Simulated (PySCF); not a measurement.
**SiGeH6NClO**

The system: SiGeH6NClO, a small molecule; neutral, singlet. The structure, one conformer, was relaxed in the gas phase by PBE0-D3(BJ)/def2-SVP. No frequency run checks that it is a minimum.

SMILES: [NH2][Ge]([OH])([SiH3])[Cl]

Coordinates in Å:
```
Ge1    -0.450   -0.295   -0.177
Si2     1.813   -0.181    0.539
Cl3    -0.492   -1.527   -1.972
N4     -1.408    1.169   -0.688
O5     -1.346   -1.087    1.127
H6      1.934    0.745    1.705
H7      2.274   -1.548    0.917
H8      2.627    0.343   -0.597
H9     -1.338    1.395   -1.676
H10    -1.283    2.009   -0.128
H11    -2.297   -1.060    0.957
```

Shieldings: GIAO PBE0/pcSseg-2. Shifts are against computed references at the same level: H TMS (σ 31.24 ppm), Si TMS (σ 341.3 ppm). Core levels by delta-SCF with SCAN, pcX-2 on the ionised atom and pcseg-1 elsewhere, spin-free X2C (2p3/2 is the spin-free 2p value less a third of a first-order spin-orbit splitting); from the vacuum level, for chosen atoms.

(1) Give the NMR and core-level values of the distinct atoms.

(2) By CAM-B3LYP/def2-SVPD (TDDFT singlets, Tamm-Dancoff triplets, ionisation by delta-SCF), where does absorption start, and what does vertical ionisation take?

Results:

(1) 
```csv
atoms,bonded to,σ (ppm),δ (ppm),core level (eV)
Ge1,1 Cl + 1 N + 1 O + 1 Si,1252.3,-,-
Si2,1 Ge + 3 H,442.7,-101.4,2p3/2 107.00
Cl3,1 Ge,860.6,-,2p3/2 205.25
N4,1 Ge + 2 H,218.3,-,1s 404.81
O5,1 Ge + 1 H,244.3,-,1s 538.00
H6 H7 H8,1 Si,27.48,3.77,-
H9,1 N,30.26,0.98,-
H10,1 N,30.32,0.92,-
H11,1 O,29.75,1.49,-
```

Values are those of this one static structure, with the three H of a rotating XH3 group averaged; atoms that internal rotation interchanges would show their mean in an NMR spectrum.

(2) The lowest singlet lies at 6.41 eV (f 0.074), the strongest of the first 6 at 6.69 eV (f 0.164), the lowest triplet at 5.82 eV; vertical ionisation takes 9.87 eV.

Shieldings and excitations lack spin-orbit coupling, which matters at and next to atoms heavier than Zn.

The 3 runs behind this took 2.6 min in all, one thread each of Intel Xeon 6975P-C on a shared host, launched as `OMP_NUM_THREADS=1 python cluster_run.py task.json out`.
